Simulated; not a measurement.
All-electron atom: the niobium ion Nb2+ in [Kr] 4d1 5d2 (not the ground configuration). Method: scalar-relativistic Kohn-Sham, PBEsol, spin-polarised, spherical densities, point nucleus; open shells are filled with parallel spins first (spin-orbit coupling, left out, can overturn this in heavy ions); computed with a radial shooting solver on a logarithmic mesh with Libxc functionals.

Normalised radial functions P(r) = r R(r), r in bohr:

r	4s up	4d up	5d up
0.001228	0.0393	0.0000	0.0000
0.00165	0.0512	0.0000	0.0000
0.002219	0.0663	0.0000	0.0000
0.002983	0.0850	0.0000	0.0000
0.004011	0.1078	0.0000	0.0000
0.005393	0.1343	0.0001	0.0000
0.00725	0.1637	0.0002	0.0001
0.009748	0.1929	0.0004	0.0002
0.01311	0.2166	0.0010	0.0004
0.01762	0.2257	0.0022	0.0009
0.02369	0.2073	0.0049	0.0020
0.03185	0.1466	0.0106	0.0043
0.04282	0.0332	0.0222	0.0089
0.05757	-0.1264	0.0446	0.0179
0.0774	-0.2910	0.0846	0.0339
0.1041	-0.3769	0.1491	0.0597
0.1399	-0.2841	0.2388	0.0955
0.1881	0.0223	0.3373	0.1345
0.2529	0.4110	0.4020	0.1591
0.34	0.5872	0.3689	0.1434
0.4572	0.3055	0.1871	0.0666
0.6146	-0.3473	-0.1354	-0.0660
0.8264	-0.9409	-0.5077	-0.2101
1.111	-1.0717	-0.7830	-0.2894
1.494	-0.7452	-0.8332	-0.2273
2.008	-0.3223	-0.6500	-0.0053
2.7	-0.0807	-0.3668	0.2980
3.63	-0.0107	-0.1488	0.5329
4.881	-0.0006	-0.0376	0.5171
6.562	0.0000	-0.0048	0.2790
8.822	0.0000	-0.0002	0.0822
11.86	0.0000	0.0000	0.0113

4s up: eigenvalue -89.836 eV, 3 radial nodes at r = 0.0458, 0.185, 0.531 bohr, <r> = 1.14 bohr, 90 % of the charge inside 1.65 bohr. 4d up: eigenvalue -30.333 eV, 1 radial node at r = 0.549 bohr, <r> = 1.64 bohr, 90 % of the charge inside 2.51 bohr. 5d up: eigenvalue -10.596 eV, 2 radial nodes at r = 0.536, 2.02 bohr, <r> = 4.41 bohr, 90 % of the charge inside 6.27 bohr.

The calculation behind this took 0.21 s of wall time on one thread (processor not recorded).
